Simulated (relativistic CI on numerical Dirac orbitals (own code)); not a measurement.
Lv2+: computed level list

Method of calculation: Dirac-Coulomb-Breit CI, KLI orbitals optimised for each configuration, model QED (radiative potential, 1s self-energy scaled to tabulated hydrogen-like ionisation energies up to Z = 110 and extrapolated), valence Slater integrals scaled by 0.85, P86 correlation energy added to each configuration (own radial code, finite nucleus).

Configurations in the expansion (outside the closed core [Rn] 5f14 6d10): 7s²7p², 7s²7p7d, 7s²7p8s, 7s7p³, 7s²7p7f, 7s²7d², 7s²7p8p, 7s²6f², 7s²7p9s, 7s²7p6f, 7p⁴, 7s²7p8d, 7s²7p9p, 7s7p²7d, 7s²7f², 7s²7p9d. Levels of other configurations are missing.

The lowest level is 7s²7p² ³P0, with 71 % of that term; Hund's rules for 7s²7p² give ³P with J = 0, in agreement.

```csv
No.,Configuration,Term,J,E (cm⁻¹),%,Next component (%),Lifetime (s)
1,7s²7p²,³P,0,0.0,71,28 ¹S,
2,7s²7p²,³P,1,62264.9,99,,4.10e-04
3,7s²7p²,¹D,2,66108.2,62,37 ³P,1.18e-03
4,7s²7p8s,³P°,0,124416.6,100,,6.05e-10
5,7s²7p8s,³P°,1,124865.4,67,31 ¹P°,3.97e-10
6,7s²7p²,³P,2,134605.5,62,36 ¹D,
7,7s²7p7d,³F°,2,140863.4,61,27 ¹D°,2.95e-09
8,7s²7p7d,³D°,2,143061.8,33,31 ³P°,7.39e-10
9,7s²7p²,¹S,0,144551.7,67,26 ³P,1.94e-07
10,7s²7p7d,³D°,1,144570.6,51,28 ¹P°,1.76e-10
11,7s²7p8p,³D,1,145848.5,73,23 ¹P,6.97e-09
12,7s²7p7d,³F°,3,146585.4,49,28 ¹F°,3.91e-10
13,7s²7p8p,³P,0,149754.2,65,30 ¹S,5.43e-09
14,7s7p³,⁵S°,2,160567.4,35,33 ³P°,2.80e-10
15,7s²7p8p,³P,1,160665.5,50,29 ³S,1.64e-09
16,7s²7p8p,³D,2,161031.2,52,31 ¹D,1.75e-09
17,7s²7p6f,³G,3,170544.3,69,23 ¹F,2.86e-09
18,7s²7p6f,³D,3,171262.5,49,33 ³F,3.56e-09
19,7s7p³,³D°,1,171626.7,37,21 ¹P°,6.65e-11
20,7s²7p6f,³G,4,172301.2,44,29 ¹G,3.73e-09
21,7s²7p6f,³F,2,173563.8,47,28 ¹D,2.69e-09
22,7s²7p9s,³P°,0,178496.2,100,,1.11e-09
23,7s²7p9s,³P°,1,178865.0,65,32 ¹P°,9.58e-10
24,7s²7p8d,³F°,2,185804.7,75,19 ¹D°,2.03e-09
25,7s²7p8d,³F°,3,187785.0,45,31 ¹F°,1.00e-09
26,7s²7p9p,³D,1,187796.3,74,22 ¹P,
27,7s²7p8d,³D°,1,187910.1,48,30 ¹P°,1.20e-10
28,7s²7p8d,³P°,2,188105.9,46,34 ³D°,5.55e-10
29,7s²7p9p,³P,0,189436.7,67,32 ¹S,1.32e-08
30,7s²7p9p,³P,1,194040.2,50,29 ³S,3.03e-09
```

Energies count from the lowest computed level; ° marks odd parity; lifetimes are radiative, by E1, M1, E2, M2, E3 decay to levels of this space only; some are left blank where a channel outside the calculation adds to the decay or the decay crosses a small, uncertain gap.

The mean weight of the leading LS term, summed over parents, in these 30 levels is 60 %, and that of the leading jj configuration (from the same eigenvectors) 96 %, so jj coupling describes them better and the LS labels are nominal.

For a near-neutral ion this model can misplace configurations by up to about 10,000 cm⁻¹ (more where the count of f electrons changes) and terms by 10 to 25 % of their spread. Rates follow the energies as ν³ (E1, M1) or ν⁵ (E2), so they and the lifetimes can be off by large factors. The fine structure of a lone outer electron comes out too small, for d and f at times inverted, and misplaced configurations move strength between like terms.

LS names give the leading component of a level, which can be under half, so a name can repeat, a term be missing and a line seem to break the LS rules.

Cost: the calculation behind this took 3 s on one thread (processor not recorded).
